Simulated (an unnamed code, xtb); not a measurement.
**Isomers of C2H3BF− in order of energy**

5 gas-phase structures of C2H3BF−, found in a search over its isomers (lower ones may exist). Each was relaxed with GFN2-xTB:

A. a singlet given by its coordinates
B. `F[BH-]1C=C1`, a singlet
C. `[BH3-]C#CF`, a singlet
D. `C=C=[BH-]F`, a singlet
E. `C#C[BH2-]F`, a singlet

A (Å):

```yaml
atoms:
  - { symbol: C, position_ang: [-0.9812, 1.2275, -1.5801] }
  - { symbol: C, position_ang: [-0.4055, 0.3805, -0.5886] }
  - { symbol: B, position_ang: [-0.8800, -0.2926, -1.7541] }
  - { symbol: F, position_ang: [-2.4895, 1.8965, -1.2022] }
  - { symbol: H, position_ang: [-0.5840, 2.1505, -2.0055] }
  - { symbol: H, position_ang: [-1.0687, -1.2359, -2.4297] }
  - { symbol: H, position_ang: [0.0386, 0.5426, 0.3847] }
```

Close contacts (Å): C1–C2 1.43, C1–B3 1.53, C1–F4 1.69, C2–B3 1.43, C1–H5 1.09, C2–H7 1.08, B3–H6 1.18.

Question: Estimate their order in r2SCAN-D4/def2-SVPD//GFN2-xTB energy at these geometries, lowest first.

Answer: Calculated order at r2SCAN-D4/def2-SVPD//GFN2-xTB: E (0.0), D (1.8), B (6.7), A (39.6), C (54.4) kcal/mol.

Energies above the lowest of each column, in kcal/mol; the last columns are at r2SCAN-D4/def2-SVPD geometries and were run for some of them only (a dash: not run or not comparable):

```
structure  GFN2-xTB  HF/STO-3G  r2SCAN-D4/def2-SVPD//GFN2-xTB  r2SCAN-D4/def2-SVPD  CCSD(T)/def2-SVPD + ΔMP2/def2-TZVPPD
        E       0.0        0.0                            0.0                  0.0                                   0.0
        D      16.0       22.1                            1.8                  2.3                                   6.4
        B      23.2       24.4                            6.7                  7.5                                  14.0
        A      49.3       84.5                           39.6                    –                                     –
        C      31.2       24.4                           54.4                    –                                     –
```

Every level run on E puts it lowest or level with the lowest. Frequencies (r2SCAN-D4/def2-SVPD) were run for B, D, E alone. ΔMP2 is the change of the MP2 energy from the smaller to the larger basis.

Over these structures GFN2-xTB departs from r2SCAN-D4/def2-SVPD//GFN2-xTB by 12.0 kcal/mol on average once a common shift is removed. The r2SCAN-D4/def2-SVPD//GFN2-xTB energy: about 4.5 s on a shared host (unnamed code, xtb 6.7.1).

Hardware for the timed runs behind this: 2 threads of AMD EPYC (Zen 3). The machines were shared, and the unnamed code was a development build.
